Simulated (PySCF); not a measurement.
PySCF input (CCSD(T)/cc-pVDZ):

```python
from pyscf import gto, scf, mp, cc as ccmod

mol = gto.M(
    atom='''
    C     0.55798013   -0.80249177    0.02841444
    C    -0.70200109   -0.40341838    0.06593373
    F    -1.74277738   -1.28535688    0.18411089
    F    -1.29708299    0.83279059    0.00825950
    Cl    1.66016877    0.66520926   -0.13514250
    ''',
    basis='cc-pvdz',
    charge=-1,
    spin=0,
    verbose=4,
)

mf = scf.RHF(mol)
mf.conv_tol = 1e-10
mf.max_cycle = 100
mf.kernel()
mp2 = mp.MP2(mf, frozen=9).run()
cc = ccmod.CCSD(mf, frozen=9)
cc.max_cycle = 100
cc.kernel()
et = cc.ccsd_t()
print(f'E(CCSD(T)) = {cc.e_tot + et:.9f}')
```

Output:

```
PySCF version 2.14.0

[INPUT] verbose = 4
[INPUT] num. atoms = 5
[INPUT] num. electrons = 48
[INPUT] charge = -1
[INPUT] spin (= nelec alpha-beta = 2S) = 0
[INPUT] symmetry False subgroup None
[INPUT] Mole.unit = angstrom
[INPUT] Symbol           X                Y                Z      unit          X                Y                Z       unit  Magmom
[INPUT]  1 C      0.557980130000  -0.802491770000   0.028414440000 AA    1.054429628649  -1.516489662517   0.053695509583 Bohr   0.0
[INPUT]  2 C     -0.702001090000  -0.403418380000   0.065933730000 AA   -1.326589799246  -0.762350251816   0.124596692071 Bohr   0.0
[INPUT]  3 F     -1.742777380000  -1.285356880000   0.184110890000 AA   -3.293371944287  -2.428972475525   0.347919158650 Bohr   0.0
[INPUT]  4 F     -1.297082990000   0.832790590000   0.008259500000 AA   -2.451131611932   1.573746134215   0.015608192926 Bohr   0.0
[INPUT]  5 Cl     1.660168770000   0.665209260000  -0.135142500000 AA    3.137264295856   1.257063316925  -0.255382312789 Bohr   0.0

nuclear repulsion = 197.43126021954
number of shells = 25
number of NR pGTOs = 145
number of NR cGTOs = 74
basis = cc-pvdz
ecp = {}

******** <class 'pyscf.scf.hf.RHF'> ********
method = RHF
initial guess = minao
damping factor = 0
level_shift factor = 0
DIIS = <class 'pyscf.scf.diis.CDIIS'>
diis_start_cycle = 1
diis_space = 8
diis_damp = 0
SCF conv_tol = 1e-10
SCF conv_tol_grad = None
SCF max_cycles = 100
direct_scf = True
direct_scf_tol = 1e-13
Set gradient conv threshold to 1e-05
Initial guess from minao.
init E= -734.50610350273
  HOMO = -0.195178842531145  LUMO = 0.0569889254405815  gap/eV = 6.86183
cycle= 1 E= -733.943309747568  delta_E= 0.563  |g|= 0.684  |ddm|= 2.27
  HOMO = -0.133303934233794  LUMO = 0.36223545619764  gap/eV = 13.48431
cycle= 2 E= -734.01681770913  delta_E= -0.0735  |g|= 0.418  |ddm|= 0.725
  HOMO = -0.134978824702334  LUMO = 0.397230144401451  gap/eV = 14.48214
cycle= 3 E= -734.049980105434  delta_E= -0.0332  |g|= 0.0553  |ddm|= 0.297
  HOMO = -0.140437469873608  LUMO = 0.399516709784643  gap/eV = 14.69290
cycle= 4 E= -734.052145912026  delta_E= -0.00217  |g|= 0.0179  |ddm|= 0.166
  HOMO = -0.142313875336965  LUMO = 0.399396319371612  gap/eV = 14.74069
cycle= 5 E= -734.052392550701  delta_E= -0.000247  |g|= 0.00718  |ddm|= 0.0581
  HOMO = -0.141632194362506  LUMO = 0.399652124419068  gap/eV = 14.72910
cycle= 6 E= -734.052431973617  delta_E= -3.94e-05  |g|= 0.00212  |ddm|= 0.0249
  HOMO = -0.141871450614128  LUMO = 0.399372425220371  gap/eV = 14.72800
cycle= 7 E= -734.052435592352  delta_E= -3.62e-06  |g|= 0.000507  |ddm|= 0.00689
  HOMO = -0.141819743117154  LUMO = 0.399406765332738  gap/eV = 14.72752
cycle= 8 E= -734.052435788659  delta_E= -1.96e-07  |g|= 0.000192  |ddm|= 0.00122
  HOMO = -0.141824373044201  LUMO = 0.399381111857421  gap/eV = 14.72695
cycle= 9 E= -734.052435804881  delta_E= -1.62e-08  |g|= 6.02e-05  |ddm|= 0.000372
  HOMO = -0.14182671446964  LUMO = 0.399384108614588  gap/eV = 14.72710
cycle= 10 E= -734.052435806562  delta_E= -1.68e-09  |g|= 1.69e-05  |ddm|= 0.000108
  HOMO = -0.141827839206803  LUMO = 0.399383062364077  gap/eV = 14.72710
cycle= 11 E= -734.052435806737  delta_E= -1.75e-10  |g|= 4.17e-06  |ddm|= 3.88e-05
  HOMO = -0.141827138921939  LUMO = 0.399383465965246  gap/eV = 14.72709
cycle= 12 E= -734.052435806748  delta_E= -1.03e-11  |g|= 2.08e-06  |ddm|= 1.31e-05
  HOMO = -0.14182737671865  LUMO = 0.39938337762295  gap/eV = 14.72709
Extra cycle  E= -734.052435806751  delta_E= -2.96e-12  |g|= 1.14e-06  |ddm|= 3.11e-06
converged SCF energy = -734.052435806751

******** <class 'pyscf.mp.mp2.RMP2'> ********
nocc = 15, nmo = 65
frozen orbitals 9
E(RMP2) = -734.810800180484  E_corr = -0.758364373733559
E(SCS-RMP2) = -734.782980464264  E_corr = -0.730544657513442
E_corr(same-spin) = -0.207106835730956
E_corr(oppo-spin) = -0.551257538002603

******** <class 'pyscf.cc.ccsd.CCSD'> ********
CC2 = 0
CCSD nocc = 15, nmo = 65
frozen orbitals 9
max_cycle = 100
direct = 0
conv_tol = 1e-07
conv_tol_normt = 1e-05
diis_space = 6
diis_start_cycle = 0
diis_start_energy_diff = 1e+09
Init t2, MP2 energy = -734.810800161501  E_corr(MP2) -0.758364354750511
Init E_corr(CCSD) = -0.758364354751019
cycle = 1  E_corr(CCSD) = -0.76325089751853  dE = -0.00488654277  norm(t1,t2) = 0.0705676
cycle = 2  E_corr(CCSD) = -0.781354210306338  dE = -0.0181033128  norm(t1,t2) = 0.0238019
cycle = 3  E_corr(CCSD) = -0.781773234225041  dE = -0.000419023919  norm(t1,t2) = 0.0127937
cycle = 4  E_corr(CCSD) = -0.784675260470255  dE = -0.00290202625  norm(t1,t2) = 0.00547344
cycle = 5  E_corr(CCSD) = -0.784733852097344  dE = -5.85916271e-05  norm(t1,t2) = 0.00162731
cycle = 6  E_corr(CCSD) = -0.784561475632659  dE = 0.000172376465  norm(t1,t2) = 0.000807246
cycle = 7  E_corr(CCSD) = -0.78455378601799  dE = 7.68961467e-06  norm(t1,t2) = 0.000278749
cycle = 8  E_corr(CCSD) = -0.784571557210316  dE = -1.77711923e-05  norm(t1,t2) = 0.000130501
cycle = 9  E_corr(CCSD) = -0.784573179311866  dE = -1.62210155e-06  norm(t1,t2) = 6.11795e-05
cycle = 10  E_corr(CCSD) = -0.784572985861911  dE = 1.93449955e-07  norm(t1,t2) = 2.33716e-05
cycle = 11  E_corr(CCSD) = -0.784572149926722  dE = 8.35935189e-07  norm(t1,t2) = 9.9828e-06
cycle = 12  E_corr(CCSD) = -0.784571892714461  dE = 2.57212261e-07  norm(t1,t2) = 4.3666e-06
cycle = 13  E_corr(CCSD) = -0.78457175099182  dE = 1.41722641e-07  norm(t1,t2) = 1.5484e-06
cycle = 14  E_corr(CCSD) = -0.784571709028463  dE = 4.19633565e-08  norm(t1,t2) = 7.28373e-07
CCSD converged
E(CCSD) = -734.837007515779  E_corr = -0.7845717090284634
CCSD(T) correction = -0.0213797412609249
E(CCSD(T)) = -734.858387257
```
